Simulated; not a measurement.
Which is lower?

The two ends of one reaction step of CH₇BClN, closed shell (PBE0-D4/def2-TZVP).

A:

```xyz
11
angstrom
B -0.9591 -0.9198 0.1886
Cl 0.0811 -2.3198 -0.4533
H -1.6815 -0.4650 -0.6632
H -1.5079 -1.2186 1.2199
H 0.7755 -0.1606 1.2048
N 0.0928 0.2473 0.5697
C 0.7844 0.8663 -0.5743
H -0.4148 0.9537 1.0961
H 0.0352 1.3165 -1.2230
H 1.4977 1.6215 -0.2422
H 1.2965 0.0784 -1.1228
```

B:

```
atom    x (Å)    y (Å)    z (Å)
  B1  -1.4486  -0.3834   0.0049
 Cl2   1.7723  -2.1849   0.9874
  H3  -1.6304  -0.6664  -1.1430
  H4  -2.1755  -0.7433   0.8830
  H5   0.7950  -1.3786   0.7195
  N6  -0.3298   0.3728   0.3366
  C7   0.6197   0.9664  -0.5843
  H8  -0.2003   0.6612   1.2958
  H9   0.5381   2.0566  -0.5882
 H10   1.6471   0.6994  -0.3227
 H11   0.4124   0.6002  -1.5891
```

Basis: def2-TZVPP; cores frozen in the correlated methods. B3LYP uses VWN-RPA correlation.

Q: Which structure is lower at CCSD(T), and by how much? (To be estimated.)

A: By the calculation: A, by 67.8 kJ/mol (electronic energy, against the other). By their contacts, A is CH₇BClN ([CH3][NH2][BH2][Cl]) and B is a complex of CH₆BN ([BH2][NH][CH3]) + HCl.

All methods give the same order:

| method | E(B) − E(A) (kJ/mol) |
| --- | --- |
| SPW92 | 86.3 |
| PBE-D4 | 67.3 |
| BLYP-D4 | 49.0 |
| r2SCAN-D4 | 71.3 |
| B97M-V | 66.5 |
| PBE0-D4 | 75.3 |
| B3LYP-D4 | 56.8 |
| r2SCAN0-D4 | 76.9 |
| BHLYP-D4 | 64.2 |
| CAM-B3LYP-D4 | 61.5 |
| wB97X-V | 71.7 |
| wB97M-V | 69.1 |
| B2PLYP | 59.9 |
| PBE-QIDH | 79.9 |
| RPA on PBE | 62.5 |
| HF | 52.0 |
| MP2 | 73.6 |
| CCSD | 66.4 |
| CCSD(T) | 67.8 |

No T1 diagnostic of these runs exceeds 0.011.

Labels in which every atom is bracketed show which atoms are joined, not bond orders.

For scale, one of the runs: CCSD(T)/def2-TZVPP, 233 basis functions, launched by `dft run in.yaml --threads 4 --pin off --events-out ev --progress --plain --max-ram 9574MiB`. Hardware: 4 CPU threads of an Arm Neoverse V1, shared host. Wall time 91 s; peak host memory 4.2 GiB.
